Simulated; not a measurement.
The same path of FH + GeH4 (7 atoms, charge 0, multiplicity 1) was run twice with different band settings. Lost on the way: Ge1–H2, H6–F7. Made: Ge1–F7, H2–H6.

The calculation used an electronic-structure code, UKS PBE-D4/def2-SVP.

Relaxed end points:

```xyz
7
Properties=species:S:1:pos:R:3
Ge -0.286 -0.160 0.746
H 1.151 0.220 0.267
H -0.712 -1.478 0.066
H -1.255 0.988 0.394
H -0.213 -0.349 2.281
H 0.963 0.413 -1.521
F 0.353 0.366 -2.233
```

```xyz
7
Properties=species:S:1:pos:R:3
Ge -1.026 -0.095 0.600
H 2.819 0.026 -1.406
H -1.096 -1.594 0.217
H -2.424 0.571 0.608
H -0.258 0.144 1.922
H 2.091 0.235 -1.264
F -0.106 0.713 -0.676
```

Common settings: movable images 5; climbing image yes; spring 5.0 eV/Å²; start path through a guess of the saddle point; force threshold 0.05 eV/Å; iteration limit 60; end points relaxed.

| run | optimiser | largest step |
| --- | --- | --- |
| 1 | quadratic models (default) | default |
| 2 | fire | 0.5 Å |

(1) What does each run give, and how far can it be trusted?

Answers

(1) Run 1: converged after 13 iterations, highest image 1.308 eV above the first end. Neighbouring images differ by up to 1.4 eV, so the band resolves the path poorly. A vibrational analysis at the climbing image gives one clearly imaginary mode, 990i cm⁻¹: a first-order saddle point.
Run 2: converged after 55 iterations, highest image 1.308 eV above the first end. Neighbouring images differ by up to 1.2 eV, so the band resolves the path poorly. Another band between the same ends (5 images) ends at a top of the same energy, where a vibrational analysis finds 1 clearly imaginary mode.
The orbitals stay closed-shell, which can raise the energy where a bond breaks towards radicals; this wasn't checked here.

Wall times: PBE-D4/def2-SVP relaxation (2 runs, 7 atoms), 11 to 14 s each; PBE-D4/def2-SVP vibrational analysis, 17 s; PBE-D4/def2-SVP path search (2 runs, 7 atoms), 44 s to 2.7 min each. They ran on 2 threads of Intel Xeon Platinum 8559C (Emerald Rapids). Launch command: `dft run input.yaml --threads 2 --pin off --max-ram 3072MiB --backend cpu --events-out ev --progress --plain --runs-dir out`. Each time covers all that its run computed. The hosts were shared, and the program was a development build.
